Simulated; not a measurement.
Isolated molecules relaxed with PBE0-D4/def2-TZVP; ΔE leaves out vibrations. CCSD(T)/CBS adds triple-zeta CCSD(T) − MP2 to the extrapolated MP2 energy (def2 sets, frozen cores). This one scheme is used for every species. DFT in def2-TZVPP. B3LYP here is the variant with VWN-RPA as its local correlation; programs differ in this. For Ga outer-core shells are correlated without core-valence functions, which leaves a few kJ/mol of doubt a bond. Scalar relativity is left out up to krypton. One conformer a species, not always the lowest.

Reaction (formal exchange of groups at a Ga–H bond): `[OH][GaH][OH]` + `C#CCOC` → `C[O][Ga]([OH])[OH]` + `C#CC`

CCSD(T)/CBS gives -134.3 kJ/mol.

(1) Another level gave -121.8 kJ/mol. Which?
A. B3LYP/def2-TZVPP
B. CCSD(T)/def2-TZVPP
C. MP2/def2-TZVPP
D. PBE/def2-TZVPP

Largest T1 diagnostic among the species: 0.015.

## Answers

(1) D. PBE -121.8, B3LYP -127.6, CCSD(T)/def2-TZVPP -135.0, MP2/def2-TZVPP -141.9 kJ/mol.

From PBE to PBE0 (25 % exact exchange), in def2-TZVPP and without D4, ΔE moves by −3.7 kJ/mol.

CCSD(T)/CBS has its own doubt, a few kJ/mol and more with outer-core shells, so smaller differences from it don't rank the levels.

Wall times of runs on species here (6 to 11 atoms): PBE0-D4/def2-TZVPP single point (4 runs), 0.75 to 4.5 s each on 2 to 4 threads; PBE0-D4/def2-TZVP vibrational analysis (3 runs), 21 s to 1.9 min each on 4 threads. They ran on AMD EPYC 7R13 or Arm Neoverse V1. The hosts were shared, so the times are rough. The program was a development build.
